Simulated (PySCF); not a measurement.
Correlation energy of Th³⁺ (thorium, charge +3)

[Rn] 5f1, 2F determinant. Calculation: PySCF 2.14, in cc-pVDZ-X2C; the spin-free X2C one-electron Hamiltonian (Gaussian nucleus). Frozen: [Xe] 4f14 5d10; 9 electrons correlated.

```json
{"level": "CCSD", "correlation energy (mhartree)": "-185.13"}
{"level": "(T)", "correlation energy (mhartree)": "-4.32"}
{"level": "CCSD(T)", "correlation energy (mhartree)": "-189.45"}
```

Diagnostics: T1 = 0.0043, D1 = 0.0149, largest double amplitude 0.022.

Spin-orbit coupling, absent here, splits the open shell strongly.

Cost of the coupled-cluster step: about 14 core-seconds, for 9 correlated electrons.
